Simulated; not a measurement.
A set of 12 reactions (isomerisation), with CCSD(T)/CBS values in kJ/mol:

```
                                     reaction     ΔE
                          `NC#CF` → `FC1C=N1`  -76.0
                        `NB(O)CF` → `NC(O)BF`  165.9
                      `BC(CF)N=C` → `N=CBCCF`  -66.7
   `C=[CH][Ga]([F])[F]` → `F/C=[C](/F)[GaH2]`  364.8
                    `C=C/C=C/C` → `C=CC(=C)C`   -2.3
      `C[SiH](F)N[SiH3]` → `C[SiH](F)[SiH2]N`   98.8
                            `CBNBN` → `BNBNC`   91.2
     `O=C[SiH2]O[SiH3]` → `[SiH3]C1O[SiH2]O1`   73.4
`C=[C](C)[GeH2][F]` → `F[C@H]1C[C@@H]1[GeH3]`  174.9
                       `O=CCBCl` → `OB1CC1Cl`   51.2
                     `FC1=CCC1` → `C=C=C(C)F`   27.6
                            `CB(C)N` → `CBNC`   74.6
```

Calculated with an electronic-structure code (gas phase, PBE0-D4/def2-TZVP geometries, no zero-point term in ΔE). CBS: MP2 limit from def2 TZ/QZ plus the TZ coupled-cluster correction, frozen cores. Double bonds are as drawn, so ΔE can hold a change between cis and trans. Functionals use def2-TZVPP. B3LYP here is the variant with VWN-RPA as its local correlation; programs differ in this. For Ga, Ge outer-core shells are correlated without core-valence functions, which leaves a few kJ/mol of doubt a bond. Scalar relativity is left out up to krypton. One conformer a species, not always the lowest.

Give the mean, mean absolute and largest difference (level minus CCSD(T)/CBS, kJ/mol) for: r2SCAN-D4, PBE0-D4, B3LYP-D4, ωB97M-V, PBE, r2SCAN, PBE0, CCSD/def2-TZVPP, CCSD(T)/def2-TZVPP, HF/def2-QZVPP, SCS-MP2/def2-QZVPP, HF/CBS(def2), MP2/CBS(def2), CCSD/CBS(def2). (Estimate.)

The program gave:
```
             level  mean  mean absolute  largest
         r2SCAN-D4  -3.8            5.7    -19.6
           PBE0-D4  -6.5            8.7    -28.6
          B3LYP-D4  -1.0            7.5    -20.8
           ωB97M-V  -3.0            4.4    -22.1
               PBE  -8.3           10.0    -37.2
            r2SCAN  -3.8            5.9    -19.5
              PBE0  -6.5            9.2    -28.2
   CCSD/def2-TZVPP   0.7            1.8      7.0
CCSD(T)/def2-TZVPP  -0.2            2.0      7.3
     HF/def2-QZVPP   7.5           10.7     29.5
SCS-MP2/def2-QZVPP   3.5            4.3     15.3
      HF/CBS(def2)   7.6           10.8     29.4
     MP2/CBS(def2)   3.2            5.4     21.1
    CCSD/CBS(def2)   0.9            1.1      3.1
```

The largest T1 diagnostic in the set is 0.014, for `O=CCBCl` (customary mark 0.02).

CCSD(T)/CBS is a level of theory with its own doubt, and the functionals carry their triple-zeta basis error, so these figures describe this set and don't rank the functionals.

Wall times of runs on species here (6 to 13 atoms): PBE0-D4/def2-TZVPP single point (24 runs), 1.1 to 6 s each; r2SCAN-D4/def2-TZVPP single point (24 runs), 1.4 to 11 s each; B97M-V/def2-TZVPP single point (17 runs), 2 to 22 s each; MP2/def2-QZVPP single point (24 runs), 5.5 to 51 s each; PBE0-D4/def2-TZVP relaxation (24 runs), 13 to 98 s each; PBE0-D4/def2-TZVP vibrational analysis (17 runs), 44 s to 5.5 min each. They ran on 2 to 4 threads of various AMD EPYC, Arm Neoverse and Intel Xeon processors (where recorded). Some hosts were shared with other jobs. The program was a development build.
